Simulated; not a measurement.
```yaml
crystal:
  periodic: [false, false, false]
  atoms:
    - {symbol: Sm, position_ang: [0.103933, -0.194159, 0.027554]}
    - {symbol: C, position_ang: [2.486484, 0.067560, 0.614795]}
    - {symbol: Si, position_ang: [2.978422, 0.133906, -1.147913]}
    - {symbol: H, position_ang: [2.715187, 0.991063, 1.173648]}
    - {symbol: H, position_ang: [2.885948, -0.807132, 1.157457]}
    - {symbol: H, position_ang: [1.631346, -0.102477, -1.905032]}
    - {symbol: H, position_ang: [3.414457, 1.460075, -1.681979]}
    - {symbol: H, position_ang: [3.838203, -0.958333, -1.700844]}
    - {symbol: C, position_ang: [-1.131956, 1.867013, 0.072283]}
    - {symbol: Si, position_ang: [-1.534542, 2.508506, 1.765741]}
    - {symbol: H, position_ang: [-0.521715, 2.610218, -0.480083]}
    - {symbol: H, position_ang: [-2.065558, 1.701590, -0.502162]}
    - {symbol: H, position_ang: [-2.363730, 1.500608, 2.514000]}
    - {symbol: H, position_ang: [-0.270750, 2.687288, 2.562793]}
    - {symbol: H, position_ang: [-2.274833, 3.814507, 1.844987]}
    - {symbol: C, position_ang: [-1.281833, -2.177066, 0.510878]}
    - {symbol: Si, position_ang: [-1.441217, -2.571405, -1.269258]}
    - {symbol: H, position_ang: [-0.768479, -2.956307, 1.098672]}
    - {symbol: H, position_ang: [-2.238639, -1.911887, 0.991448]}
    - {symbol: H, position_ang: [-2.780079, -2.389229, -1.907335]}
    - {symbol: H, position_ang: [-0.591110, -1.456680, -1.963781]}
    - {symbol: H, position_ang: [-0.789517, -3.817661, -1.775890]}
basis:
  gaussian: {orbitals: def2-TZVP, nuclear_model: gaussian}
total_charge: 1
hamiltonian: {xc: {name: HF}, dispersion: d4}
scf: {omitted_lower_state_checks: [starts]}
output: {forces: true}
```

```sh
$ dft run in.yaml --threads 4 --pin off --events-out ev --progress --plain --max-ram 6963MiB
```

Shortened log:

```
Functional definition: HF
  name "HF"
  cite "Fock, Z. Phys. 61, 126 (1930) doi:10.1007/BF01340294"
  parent pbe
  exchange = exact_x
  correlation = 0
these checks for a lower state are left out or cut short: starts
basis functions trapped inside cores are left out: 1
3345 factors; their error is unknown
mean field evaluation 1: about -44678.9180 eV, gradient 2.2e2 eV
mean field evaluation 2: about -42306.4310 eV, gradient 1.6e3 eV
mean field evaluation 4: about -44543.5950 eV, gradient 4.8e2 eV
mean field evaluation 8: about -44734.7523 eV, gradient 9.1e1 eV
mean field evaluation 16: about -44751.1344 eV, gradient 3.2e0 eV
mean field evaluation 32: about -44752.1337 eV, gradient 3.2e-1 eV
mean field evaluation 64: about -44752.1199 eV, gradient 1.5e-7 eV
mean field -44752.11993508 eV, -1644.6100735380 hartree, gradient 1.5e-7 eV, S^2 0.000000; 0 other end points of the search recorded, 0 dependent functions left out
the calculation of the forces begins
reference -44752.11993508 eV, -1644.6100735380 hartree; 54, 54 occupied and 332, 332 virtual orbitals, 3345 factors
Total energy: -44753.69583562 eV, -1644.6679868146 hartree
Atom 0 at     0.103933    -0.194159     0.027554 Å, force    -0.252318     0.332782    -0.163327 eV/Å
Atom 1 at     2.486484     0.067560     0.614795 Å, force    -1.237298    -0.171446     0.458355 eV/Å
Atom 2 at     2.978422     0.133906    -1.147913 Å, force     1.038758     0.167483    -0.965317 eV/Å
Atom 3 at     2.715187     0.991063     1.173648 Å, force    -0.204069    -0.545716    -0.307457 eV/Å
Atom 4 at     2.885948    -0.807132     1.157457 Å, force    -0.261370     0.500390    -0.291527 eV/Å
Atom 5 at     1.631346    -0.102477    -1.905032 Å, force    -0.305238     0.007731     0.486250 eV/Å
Atom 6 at     3.414457     1.460075    -1.681979 Å, force    -0.262129    -0.416736     0.299130 eV/Å
Atom 7 at     3.838203    -0.958333    -1.700844 Å, force    -0.406266     0.308973     0.335838 eV/Å
Atom 8 at    -1.131956     1.867013     0.072283 Å, force     0.754218    -1.148943    -0.780517 eV/Å
Atom 9 at    -1.534542     2.508506     1.765741 Å, force    -0.390405     0.612636     1.463672 eV/Å
Atom 10 at    -0.521715     2.610218    -0.480083 Å, force    -0.269925    -0.425531     0.246617 eV/Å
Atom 11 at    -2.065558     1.701590    -0.502162 Å, force     0.509595     0.002448     0.253446 eV/Å
Atom 12 at    -2.363730     1.500608     2.514000 Å, force     0.297495     0.133126    -0.383070 eV/Å
Atom 13 at    -0.270750     2.687288     2.562793 Å, force    -0.243363    -0.180857    -0.395673 eV/Å
Atom 14 at    -2.274833     3.814507     1.844987 Å, force     0.303205    -0.520867    -0.343661 eV/Å
Atom 15 at    -1.281833    -2.177066     0.510878 Å, force     0.731759     1.040146     0.479872 eV/Å
Atom 16 at    -1.441217    -2.571405    -1.269258 Å, force    -0.561119    -0.885768    -0.989406 eV/Å
Atom 17 at    -0.768479    -2.956307     1.098672 Å, force    -0.278071     0.459446    -0.318772 eV/Å
Atom 18 at    -2.238639    -1.911887     0.991448 Å, force     0.567828    -0.099966    -0.236394 eV/Å
Atom 19 at    -2.780079    -2.389229    -1.907335 Å, force     0.463585     0.064018     0.336283 eV/Å
Atom 20 at    -0.591110    -1.456680    -1.963781 Å, force     0.117542     0.280283     0.509135 eV/Å
Atom 21 at    -0.789517    -3.817661    -1.775890 Å, force    -0.112412     0.486367     0.306523 eV/Å
Dipole moment:     0.208606    -0.345142    -0.275785 e Å
Checks for a lower state left out: starts
```

Hardware: 4 threads of AMD EPYC 9R45 on a shared host. Wall time 97 s, peak host memory 3.8 GiB.

In the def2 sets Sm takes a core potential; there is no spin–orbit coupling. With an open 4f shell the SCF may have ended on a state above the lowest. This restricted singlet of an open-shell metal wasn't tested against broken symmetry or higher spin.

The dipole of an ion depends on the origin.
